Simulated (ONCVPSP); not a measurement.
Transferability test, ONCV potential for americium

americium (Am), optimised norm-conserving Vanderbilt (ONCV), made with ONCVPSP 4.0.1 (PBE, fully relativistic). Core [Xe] 4f14 5d10, reference 5f7 6s2 6p6 (charge +2). Waves: 6s: rc 2.20 bohr, ncon 4, nbas 7, qcut 4.3 1/bohr, 1 projector; 6p: rc 1.80 bohr, ncon 4, nbas 8, qcut 5.3 1/bohr, 3 projectors, debl 1.5 Ha; d scattering state at 0.27 Ha: rc 1.85 bohr, ncon 4, nbas 8, qcut 5 1/bohr, 2 projectors, debl 3.5 Ha; 5f: rc 1.00 bohr, ncon 3, nbas 6, qcut 12.9 1/bohr, 2 projectors, debl 3.1 Ha. Local part: polynomial inside 0.75 bohr (lpopt 5, dvloc0 0 Ha). Core correction: none.

Open shells are filled in proportion to 2j + 1.

In the d channel the program set the typed energies aside and used 0.050, 3.550 Ha (j = l + 1/2; the other j can differ).

Energies are relative to the spin-unpolarised reference configuration 5f7 6s2 6p6; without spin polarisation the order of configurations can differ from experiment. Not all tests gave a result: 1 of 4 tests not solved or not reliable.

```
valence configuration  charge  ΔE all-electron (eV)  error AE − PS (meV)
      5f7 6s2 6p6 7s1      +1               -11.886                  +36
          5f6 6s2 6p6      +3                22.441                  -25
          5f8 6s2 6p6      +1               -10.139                  -15
```

Levels in the configuration 5f7 6s2 6p6 7s1:

```tsv
level	all-electron (eV)	pseudo (eV)
5f j=7/2	-8.185	-8.149
5f j=5/2	-9.346	-9.300
6s j=1/2	-56.878	-56.861
6p j=3/2	-26.684	-26.662
6p j=1/2	-37.287	-37.260
7s j=1/2	-9.045	-9.072
```

Note: ghosts flagged at negative energy: s at -777.7 eV, s at -103.5 eV, p3/2 at -282.6 eV, d5/2 at -133.3 eV, p1/2 at -278.1 eV and 1 more (a further GHOST(-) flag falls on a real empty level of the atom); GHOST(+) flagged for p3/2 at 205.5 eV. A true bound ghost makes a file unfit for plane-wave use.

Run time: the ONCVPSP run behind this took 8.2 s on one thread (processor not recorded).
